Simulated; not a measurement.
# Ligand exchange: C2H4ClIn + C2H5FMg → C2H4FIn + C2H5ClMg

Species: C2H4ClIn `C=[CH][InH][Cl]`, singlet; C2H5FMg `C[CH2][Mg][F]`, singlet; C2H4FIn `C=[CH][InH][F]`, singlet; C2H5ClMg `C[CH2][Mg][Cl]`, singlet. The partners trade Cl for F: In–Cl and Mg–F bonds give way to In–F and Mg–Cl.

Shapes, held fixed at every level: PBE0-D4/def2-TZVP. Flexible molecules stand in one conformer, not always the lowest. Programs: an electronic-structure code. Electronic energies: no zero-point or thermal term.

(1) Estimate ΔE of this reaction.

Answers

(1) The highest level, CCSD(T)/def2-TZVPP, gives ΔE = +33.8 kJ/mol; the levels span +29.5 to +35.6. The column of differences is taken from that level and isn't an error. No measured value is set beside it here. For atoms past krypton def2 sets carry core potentials with scalar relativity. Outer-core shells of In, Mg are correlated, in sets that cover them unevenly. Core time is wall time times threads, on shared x86 and Arm servers, and rough.

```json
{"level": "HF/def2-SVP", "kind": "Hartree–Fock", "ΔE (kJ/mol)": "+35.6", "less CCSD(T)/def2-TZVPP": "+1.8", "core time (sum over the molecules)": "–"}
{"level": "PBE-D4/def2-TZVPP", "kind": "GGA", "ΔE (kJ/mol)": "+31.3", "less CCSD(T)/def2-TZVPP": "-2.5", "core time (sum over the molecules)": "31 s"}
{"level": "B3LYP-D4/def2-TZVPP", "kind": "global hybrid", "ΔE (kJ/mol)": "+33.0", "less CCSD(T)/def2-TZVPP": "-0.8", "core time (sum over the molecules)": "58 s"}
{"level": "PBE0-D4/def2-TZVPP", "kind": "global hybrid", "ΔE (kJ/mol)": "+32.7", "less CCSD(T)/def2-TZVPP": "-1.1", "core time (sum over the molecules)": "36 s"}
{"level": "wB97M-V/def2-TZVPP", "kind": "range-separated hybrid", "ΔE (kJ/mol)": "+31.7", "less CCSD(T)/def2-TZVPP": "-2.1", "core time (sum over the molecules)": "2.1 min"}
{"level": "wB97X-V/def2-TZVPP", "kind": "range-separated hybrid", "ΔE (kJ/mol)": "+29.5", "less CCSD(T)/def2-TZVPP": "-4.3", "core time (sum over the molecules)": "89 s"}
{"level": "B2PLYP/def2-TZVPP", "kind": "double hybrid", "ΔE (kJ/mol)": "+32.3", "less CCSD(T)/def2-TZVPP": "-1.5", "core time (sum over the molecules)": "69 s"}
{"level": "CCSD(T)/def2-TZVPP", "kind": "coupled cluster or CI", "ΔE (kJ/mol)": "+33.8", "less CCSD(T)/def2-TZVPP": "0.0", "core time (sum over the molecules)": "7.8 min"}
```

Timing: 35 timed runs behind this (inputs of 8 to 9 atoms) needed 1.6 s to 4.8 min of wall time each (median 8 s), on 2 to 4 threads of Arm Neoverse V2 (where recorded), plus one NVIDIA H100 GPU for 2 of the runs. Of these: PBE-D4/def2-TZVPP single point (4 runs), 1.6 to 4.8 s each on 2 to 4 threads; B3LYP-D4/def2-TZVPP single point (4 runs), 3.1 to 11 s each on 2 to 4 threads; wB97M-V/def2-TZVPP single point (4 runs), 7.5 to 21 s each on 2 to 4 threads; PBE0-D4/def2-TZVP vibrational analysis (3 runs), 68 s to 4.8 min each on 2 to 4 threads. Each time covers all that its run computed. Some hosts and some GPUs were shared, and the program was a development build.
